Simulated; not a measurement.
`O=C[CH](Cl)[GeH3]` + `OC(F)(F)F` → `FC(F)(F)[O][GeH3]` + `O=CCCl` at 700 K and 1 bar (ligand exchange at a Ge–C bond).

Calculated with an electronic-structure code (gas phase, PBE0-D4/def2-TZVP geometries, no zero-point term in ΔE). CCSD(T)/CBS adds triple-zeta CCSD(T) − MP2 to the extrapolated MP2 energy (def2 sets, frozen cores). For Ge outer-core shells are correlated without core-valence functions, which leaves a few kJ/mol of doubt a bond. Scalar relativity is left out up to krypton. Each species was taken in one conformer, which may not be the lowest.

```csv
species,CCSD(T)/CBS energy (Eh),H − E (kJ/mol),S (J/(mol·K))
`O=C[CH](Cl)[GeH3]`,-2690.14548,236.7,472.5
`OC(F)(F)F`,-413.21409,127.1,364.8
`FC(F)(F)[O][GeH3]`,-2490.53861,188.8,476.9
`O=CCCl`,-612.83844,174.0,372.0
```

H − E and S are ideal-gas, rigid-rotor, harmonic terms from PBE0-D4/def2-TZVP, for one conformer and one mirror image of each species. 1 Eh = 2625.50 kJ/mol, R = 8.31446 J/(mol·K).

Problem. By hand: ΔE, ΔH, ΔS and ΔG.

Solution. ΔE = (-2490.53861) + (-612.83844) − (-2690.14548) − (-413.21409) = -0.01748 Eh = -45.9 kJ/mol. Δ(H − E) = 188.8 + 174.0 − 236.7 − 127.1 = -1.0, so ΔH = -46.9 kJ/mol. ΔS = 476.9 + 372.0 − 472.5 − 364.8 = 11.6 J/(mol·K). ΔG = -46.9 − 700 × (11.6)/1000 = -55.0 kJ/mol.

Problem. By hand: the equilibrium constant, and the temperature at which ΔG would vanish if ΔH and ΔS stayed fixed.

Solution. log₁₀ K = −ΔG/(RT ln 10) = 4.1. ΔH and −TΔS have one sign here, so there is no such temperature.

The number of gas molecules stays the same, so ΔS is small and ΔH decides. A doubt of 5 kJ/mol in ΔE shifts log₁₀ K by 0.4 here. Other conformers and mirror images would add mixing entropy, several J/(mol·K) or more a flexible species. Modes under 60 cm⁻¹, often nearly free rotors, make the harmonic entropy too high. These are equilibria of isolated gas molecules and say nothing of rates. Largest T1 diagnostic: 0.013 (customary marks: 0.02 for closed shells, 0.045 for open ones).

ΔS is within the doubt of such terms, so its sign, and with it that verdict, could turn.

Wall-clock times of runs on species here (6 to 10 atoms): PBE0-D4/def2-TZVP relaxation (4 runs), 16 to 54 s each; PBE0-D4/def2-TZVP vibrational analysis (4 runs), 60 s to 3.5 min each. They ran on 2 to 4 threads of Arm Neoverse V1 or Arm Neoverse V2 (where recorded). Some hosts were shared, so the times are rough. The program was a development build.
